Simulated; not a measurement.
All-electron atom: neutral meitnerium in [Rn] 5f12 6d9 7s2 (a chosen configuration; the ground configuration is not known). Method: scalar-relativistic Kohn-Sham, PBE, spin-polarised, spherical densities, point nucleus; open shells are filled with parallel spins first (spin-orbit coupling, left out, can overturn this in heavy ions); computed with a radial shooting solver on a logarithmic mesh with Libxc functionals.

Normalised radial functions P(r) = r R(r), r in bohr:

```
   r/bohr * 5f down, o 6d up (the largest magnitude, 1.27, reaches the edge; | marks zero, & curves that meet)
 0.001609                             &
 0.002198                             &
 0.003003                             &
 0.004102                             &
 0.005604                             &
 0.007656                             &
  0.01046                             &
  0.01429                             &
  0.01952                             *o
  0.02667                             * o
  0.03644                             |* o
  0.04978                             | * o
    0.068                             |   &
   0.0929                             |  o    *
   0.1269                             o            *
   0.1734                        o    |              *
   0.2369                        o    |           *
   0.3236                            *|o
   0.4421           *                 |       o
    0.604  *                          |      o
   0.8251     *                   o   |
    1.127              o*             |
     1.54           o           *     |
    2.104               o           * |
    2.874                     o       *
    3.927                          o  *
    5.364                            o*
    7.329                             &
```

5f down: eigenvalue -60.815 eV, 1 radial node at r = 0.315 bohr, <r> = 0.755 bohr, 90 % of the charge inside 1.14 bohr. 6d up: eigenvalue -7.883 eV, 3 radial nodes at r = 0.123, 0.314, 0.743 bohr, <r> = 1.83 bohr, 90 % of the charge inside 2.80 bohr.

The calculation behind this took 0.4 s of wall time on one thread (processor not recorded).
